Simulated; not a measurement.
Results of a calculation; reference values are marked as such.
Ac XXXIII, configuration [Kr] 4d10 4f11.

Level of theory: scalar-relativistic Kohn-Sham, LDA (Slater exchange, VWN5 correlation), spin-polarised, spherical densities, finite nucleus; open shells are filled with parallel spins first (spin-orbit coupling, left out, can overturn this in heavy ions); Fermi nuclear charge, rms radius 5.6697 fm (a radial shooting solver on a logarithmic mesh with Libxc functionals).

Energy parts (Ry):
| part | energy |
|---|---|
| total | -50349.7910 |
| kinetic | 58501.5077 |
| electron-nucleus | -122467.0426 |
| Hartree | 14398.6721 |
| exchange-correlation | -782.9281 |

Orbitals (lengths in bohr, moments of r in powers of bohr; r(max) is where P^2 peaks; r(90%) holds 90 % of the orbital's charge):
orbital	occ.	eigenvalue (Ry)	<r>	<r^2>	r(90%)	r(max)
1s down	1	-7933.978	0.01434	0.0002876	0.0265	0.008625
1s up	1	-7933.978	0.01434	0.0002876	0.0265	0.008625
2s up	1	-1526.226	0.06023	0.004313	0.0939	0.05083
2s down	1	-1526.209	0.06023	0.004313	0.0939	0.05083
2p up	3	-1295.112	0.05561	0.003789	0.0909	0.04303
2p down	3	-1295.098	0.05561	0.003789	0.0909	0.04302
3s up	1	-435.6881	0.1551	0.02755	0.228	0.1435
3s down	1	-435.4124	0.1551	0.02753	0.228	0.1435
3p up	3	-370.8515	0.1584	0.02912	0.237	0.1453
3p down	3	-370.5657	0.1584	0.02910	0.237	0.1453
3d up	5	-311.6647	0.1438	0.02415	0.222	0.1185
3d down	5	-311.4382	0.1437	0.02412	0.222	0.1185
4s up	1	-160.0285	0.3316	0.1239	0.473	0.3173
4s down	1	-159.6337	0.3318	0.1240	0.473	0.3174
4p up	3	-138.2184	0.3528	0.1410	0.507	0.3361
4p down	3	-137.8471	0.3530	0.1412	0.508	0.3362
4d up	5	-115.4936	0.3612	0.1495	0.531	0.3370
4d down	5	-115.1292	0.3615	0.1498	0.531	0.3371
4f up	7	-91.57072	0.3478	0.1394	0.530	0.2887
4f down	4	-91.16364	0.3484	0.1399	0.531	0.2890

The highest occupied level is 4f down at -1240.3 eV. The spin density at the nucleus is -42.57 e/bohr^3 (1s 0.01, 2s -11.61, 3s -70.07, 4s 39.09). The density falls to 0.001 e/bohr^3 at r = 1.12 bohr. The electron density at the nucleus is 5.277e+06 e/bohr^3 (large components only). Spin moment in Bohr magnetons: 3. Summed over all electrons, <r^2> = 4.629 bohr^2, which gives a Langevin (diamagnetic) susceptibility term of -3.67 x 10^-6 cm^3/mol.

The calculation behind this took 0.17 s of wall time on one thread (processor not recorded).
